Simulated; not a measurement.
Ionisation ladder of potassium, from K XIII to K XV. Each ion is in the ground configuration listed by NIST, and IE = E(next ion) - E(this ion). Method: Dirac Kohn-Sham, LDA (Slater exchange, Perdew-Wang correlation), spin-unpolarised, spherical densities, finite nucleus; open shells fill j = l - 1/2 first; Fermi nuclear charge, rms radius 3.4349 fm; computed with a radial shooting solver on a logarithmic mesh with Libxc functionals.

K XIII: configuration [He] 2s2 2p3; E (hartree) -509.21232; IE, Delta-SCF (eV) 707.64; -e(HOMO) (eV) 672.13; HOMO 2p3/2; <r> HOMO (bohr) 0.317; IE, NIST (eV) 714.7; kind semi-emp.; error (eV) -7.1
K XIV: configuration [He] 2s2 2p2; E (hartree) -483.20686; IE, Delta-SCF (eV) 784.13; -e(HOMO) (eV) 747.32; HOMO 2p1/2; <r> HOMO (bohr) 0.307; IE, NIST (eV) 786.3; kind semi-emp.; error (eV) -2.2
K XV: configuration [He] 2s2 2p1; E (hartree) -454.39063; IE, Delta-SCF (eV) 858.91; -e(HOMO) (eV) 821.26; HOMO 2p1/2; <r> HOMO (bohr) 0.300; IE, NIST (eV) 860.9; kind semi-emp.; error (eV) -2.0

Reference values: NIST Atomic Spectra Database (exp. = measured, semi-emp. = semi-empirical, theory = theoretical value adopted there). The ionisation energy per charge of the ion left behind rises most, in proportion, at K XIV ([He] 2s2 2p2), from 54.434 to 56.009 eV. Against the entries that are not theoretical the mean signed error is -0.5 % and the largest -1.0 %. Spin polarisation and multiplet splitting are left out, so open shells lie too high by an amount that depends on their filling.

Beside tabulated values, note that spin-unpolarised runs miss the spin-polarisation part of the exchange energy of open shells.

Time and hardware: 4 timed runs behind this took 0.03 to 3.6 s of wall time each, on one thread (processor not recorded).
